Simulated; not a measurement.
Someone proposes this structure and relaxes it. SeCl4, start shape: square planar.

```xyz
5

Se     0.0000     0.0000     0.0000
Cl     2.3031     0.0000     0.0000
Cl     0.0000     2.3031     0.0000
Cl    -2.3031     0.0000     0.0000
Cl     0.0000    -2.3031     0.0000
```
Charge 0, spin multiplicity 1.

**Question.** What does the optimisation end at, by PBE0-D3(BJ)/def2-TZVP, restricted?

**Answer.** After 3 energy evaluations the energy has fallen by 0.22 kcal/mol and the intended bonds are there, in a shape that is square planar. The end point (D4h): saddle of order 2, 327i, 83i cm⁻¹. The lowest imaginary mode moves mainly Se1, Cl2, Cl3, Cl4, Cl5. The symmetry of the start probably held the run here.
Displaced along the imaginary mode, the structure relaxes by a further 27.3 kcal/mol and now the bonds are those of the previous point, in a shape that is four-coordinate with largest angles of 145° and 145° (now against before: Cl–Se 2.24 against 2.28 Å; sorted bond angles differing by up to 35°). The end point (C4v): first-order saddle, 75i cm⁻¹. The lowest imaginary mode moves mainly Cl2, Cl3, Cl4, Cl5.
Displaced along the imaginary mode, the structure relaxes by a further 10.5 kcal/mol and now the bonds are those of the previous point, in a shape that is four-coordinate with largest angles of 176° and 102° (now against before: Cl–Se 2.14/2.32 against 2.24 Å; sorted bond angles differing by up to 43°). The end point (C2v): minimum.

Final distances Se1–Cl2 2.321 Å, Se1–Cl3 2.138 Å, Se1–Cl4 2.321 Å, Se1–Cl5 2.138 Å; angles at Se1 91, 91, 91, 91, 102, 176°.

Bonds are judged by distance (1.2 times the sum of covalent radii, 1.32 for bridging hydrogen, 1.5 where pieces are held stiffly; atoms across a flat four-ring of two O, N, S or halogen bridges, and doubly bridged s-block atoms, are not joined).

The first relaxation and Hessian took roughly 100 core-seconds.
